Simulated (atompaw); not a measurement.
antimony: PAW (atompaw) pseudisation with PBE, scalar-relativistic reference atom.

atompaw 4.2.0.5 input, output lines left out:

```
Sb 51
GGA-PBE scalarrelativistic loggrid 1500 logderivrange -4 5 226
5 5 4 0 0 0
5 1 3
0 0 0
c
c
c
c
v
c
c
c
v
c
v
2
2.70 2.40 2.30 2.50
y
-0.6
n
y
0.6
n
y
0.65
n
custom polynom2 7 10 vanderbiltortho sinc
bessel
1.65
2.70
2.70
2.70
1.00
1.00
```

All-electron outer shells of the reference configuration (PBE, scalar-relativistic, ld1.x):

| shell | level (eV) | outermost node (bohr) | outermost maximum (bohr) |
| --- | --- | --- | --- |
| 4s | -148.83 | 0.39 | 0.73 |
| 4p | -101.79 | 0.39 | 0.76 |
| 4d | -33.51 | 0.38 | 0.84 |
| 5s | -12.83 | 0.95 | 1.90 |
| 5p | -4.83 | 1.04 | 2.35 |

Question: Does this generation succeed?

Answer: No. atompaw 4.2.0.5 stopped with "atompaw: The overlap operator has at least one negative eigenvalue!": the overlap operator built from these waves and projectors is not positive definite.

The atompaw run behind this lasted 4.5 s of wall time on one thread (processor not recorded).
